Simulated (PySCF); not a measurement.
**Ra2H4 at several levels of theory**

Computed with PySCF 2.14.0 (density fitting, no spin-orbit coupling) at the geometry relaxed with TPSS:

```xyz
6
Ra2H4 (singlet)
Ra    0.0000    0.5783    2.1020
Ra    0.0000    0.5783   -2.1020
H     1.4693    0.6492    0.0000
H    -1.4693    0.6492    0.0000
H     0.0000   -1.5767    3.1155
H     0.0000   -1.5767   -3.1155
```

| level | basis | state | HOMO (eV) | gap (eV) | charge on Ra1 (e) | dipole about the centre of mass (D) | largest force component (eV/Å) |
| --- | --- | --- | --- | --- | --- | --- | --- |
| TPSS | Ra CRENBL with ECP78, H def2-SVP | singlet | -4.05 | 2.45 | 0.95 | 11.55 | 0.00 |
| BLYP | the same | singlet | -3.88 | 2.12 | 0.81 | 10.99 | 0.16 |
| PBE0 | the same | singlet | -4.92 | 3.66 | 0.91 | 11.80 | 0.03 |
| PBE | the same | singlet | -3.98 | 2.21 | 0.81 | 10.90 | 0.06 |
| TPSSh | the same | singlet | -4.42 | 3.01 | 0.98 | 11.84 | 0.03 |
| TPSS | Ra CRENBL with ECP78, H def2-TZVP | singlet | -4.07 | 2.47 | 1.06 | 11.64 | 0.02 |

Charges are Mulliken's, which hang on the basis. The relaxation used the grid (50, 194), these runs (75, 302) or, all-electron (x2c bases, spin-free X2C Hamiltonian), (99, 590).

(1) What does TPSS with Ra cc-pVDZ-X2C, H x2c-SVPall give here?

No frequency check is given that shows the relaxed geometry to be a minimum.

## Answers

(1) state singlet, HOMO (eV) -4.13, gap (eV) 2.47, charge on Ra1 (e) 0.58, dipole about the centre of mass (D) 11.06, largest force component (eV/Å) 0.08. Time: 100 s on 2 threads of Arm Neoverse V1, on a shared host, from free ions and atoms.
